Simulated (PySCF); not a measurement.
CH2F, charge +1, singlet, geometry from GFN2-xTB (a state made from the parent by changing its charge); MP2/aug-cc-pVDZ (PySCF).

The PySCF input:
```python
from pyscf import gto, scf, mp

mol = gto.M(
    atom='''
C    -0.58595132    0.05091825   -0.00330307
F     0.63592722   -0.05526108    0.00358479
H    -1.18862385   -0.87973611   -0.00226358
H    -1.01901322    1.07157633   -0.01018111
''',
    basis='aug-cc-pvdz',
    charge=1,
    verbose=4,
)

mf = scf.RHF(mol)
mf.kernel()

pt = mp.MP2(mf)
pt.kernel()
print('E(MP2) = %.10f' % pt.e_tot)
```

It wrote (shortened):

```
PySCF version 2.14.0

[INPUT] verbose = 4
[INPUT] num. atoms = 4
[INPUT] num. electrons = 16
[INPUT] charge = 1
[INPUT] spin (= nelec alpha-beta = 2S) = 0
[INPUT] symmetry False subgroup None
[INPUT] Mole.unit = angstrom
[INPUT] Symbol           X                Y                Z      unit          X                Y                Z       unit  Magmom
[INPUT]  1 C     -0.585951320000   0.050918250000  -0.003303070000 AA   -1.107287517127   0.096221547242  -0.006241897670 Bohr   0.0
[INPUT]  2 F      0.635927220000  -0.055261080000   0.003584790000 AA    1.201728280956  -0.104428306548   0.006774271314 Bohr   0.0
[INPUT]  3 H     -1.188623850000  -0.879736110000  -0.002263580000 AA   -2.246173541626  -1.662460309790  -0.004277546261 Bohr   0.0
[INPUT]  4 H     -1.019013220000   1.071576330000  -0.010181110000 AA   -1.925655903111   2.024985785267  -0.019239509544 Bohr   0.0

nuclear repulsion = 34.0532329483724
number of shells = 26
number of NR pGTOs = 92
number of NR cGTOs = 64
basis = aug-cc-pvdz
ecp = {}

******** <class 'pyscf.scf.hf.RHF'> ********
method = RHF
initial guess = minao
damping factor = 0
level_shift factor = 0
DIIS = <class 'pyscf.scf.diis.CDIIS'>
diis_start_cycle = 1
diis_space = 8
diis_damp = 0
SCF conv_tol = 1e-09
SCF conv_tol_grad = None
SCF max_cycles = 50
direct_scf = True
direct_scf_tol = 1e-13
Set gradient conv threshold to 3.16228e-05
Initial guess from minao.
init E= -138.62281832993
  HOMO = -0.403187603852383  LUMO = -0.0526454730420429  gap/eV = 9.53874
cycle= 1 E= -137.993665236192  delta_E= 0.629  |g|= 0.645  |ddm|=    2
  HOMO = -0.952537697170019  LUMO = -0.381556130980025  gap/eV = 15.53720
cycle= 2 E= -138.09592603265  delta_E= -0.102  |g|= 0.279  |ddm|= 0.65
  HOMO = -0.91119512933083  LUMO = -0.272499695221771  gap/eV = 17.37979
cycle= 3 E= -138.109335875192  delta_E= -0.0134  |g|= 0.0735  |ddm|= 0.262
  HOMO = -0.896127037584746  LUMO = -0.256131238011129  gap/eV = 17.41517
cycle= 4 E= -138.110240344239  delta_E= -0.000904  |g|= 0.0145  |ddm|= 0.068
  HOMO = -0.897673291192142  LUMO = -0.254907134877116  gap/eV = 17.49056
cycle= 5 E= -138.110319625509  delta_E= -7.93e-05  |g|= 0.00229  |ddm|= 0.029
  HOMO = -0.898088702396121  LUMO = -0.255287156654266  gap/eV = 17.49152
cycle= 6 E= -138.110322487169  delta_E= -2.86e-06  |g|= 0.000592  |ddm|= 0.00388
  HOMO = -0.898097494801729  LUMO = -0.255215007731491  gap/eV = 17.49372
cycle= 7 E= -138.110322736548  delta_E= -2.49e-07  |g|= 0.00018  |ddm|= 0.00104
  HOMO = -0.898088958722232  LUMO = -0.255232745385901  gap/eV = 17.49301
cycle= 8 E= -138.110322758562  delta_E= -2.2e-08  |g|= 3.54e-05  |ddm|= 0.000323
  HOMO = -0.898083624731268  LUMO = -0.255234833064425  gap/eV = 17.49281
cycle= 9 E= -138.110322759294  delta_E= -7.31e-10  |g|= 5.36e-06  |ddm|= 6.53e-05
  HOMO = -0.898083380304804  LUMO = -0.255234725820593  gap/eV = 17.49280
Extra cycle  E= -138.110322759306  delta_E= -1.23e-11  |g|= 2.13e-06  |ddm|= 5.53e-06
converged SCF energy = -138.110322759306

******** <class 'pyscf.mp.mp2.RMP2'> ********
nocc = 8, nmo = 64
E(RMP2) = -138.430883208016  E_corr = -0.320560448710297
E(SCS-RMP2) = -138.426493355977  E_corr = -0.31617059667118
E_corr(same-spin) = -0.0790407020552033
E_corr(oppo-spin) = -0.241519746655094
E(MP2) = -138.4308832080
```
